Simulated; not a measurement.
All-electron atom: Ga+ in [Ar] 3d10 5s2 (not the ground configuration). All-electron calculation, Dirac Kohn-Sham, LDA (Slater exchange, Perdew-Wang correlation), spin-unpolarised, spherical densities, finite nucleus; Fermi nuclear charge, rms radius 3.9973 fm. Program: a radial shooting solver on a logarithmic mesh with Libxc functionals.

Radial electron density D(r) = 4 pi r^2 rho(r):

```
   r/bohr * D(r) (the largest magnitude, 43.6, reaches the edge; | marks zero)
 0.004475 |     *
 0.005168 |      *
 0.005969 |        *
 0.006949 |          *
 0.008025 |             *
 0.009268 |                *
   0.0107 |                   *
  0.01236 |                       *
  0.01428 |                            *
  0.01662 |                                 *
  0.01919 |                                     *
  0.02217 |                                         *
   0.0256 |                                            *
  0.02956 |                                              *
  0.03414 |                                               *
  0.03943 |                                              *
   0.0459 |                                            *
  0.05301 |                                         *
  0.06122 |                                       *
  0.07071 |                                      *
  0.08166 |                                      *
  0.09431 |                                         *
   0.1098 |                                              *
   0.1268 |                                                   *
   0.1464 |                                                      *
   0.1691 |                                                     *
   0.1953 |                                                 *
   0.2255 |                                         *
   0.2626 |                                 *
   0.3032 |                           *
   0.3502 |                          *
   0.4045 |                            *
   0.4671 |                               *
   0.5394 |                                 *
    0.628 |                               *
   0.7253 |                          *
   0.8376 |                    *
   0.9673 |              *
    1.117 |        *
     1.29 |     *
     1.49 |  *
    1.735 | *
    2.003 |*
    2.314 *
    2.672 *
    3.086 *
    3.564 *
    4.149 |*
    4.791 |*
    5.533 |*
     6.39 *
     7.38 *
    8.523 *
    9.922 *
    11.46 *
    13.23 *
```

D(r) has 4 maxima, at r = 0.0341, 0.154, 0.544, 4.57 bohr, and minima at 0.0724, 0.342, 2.67 bohr, inside which lie 2.10, 10.95, 28.14 electrons.

The calculation behind this took 0.08 s of wall time on one thread (processor not recorded).
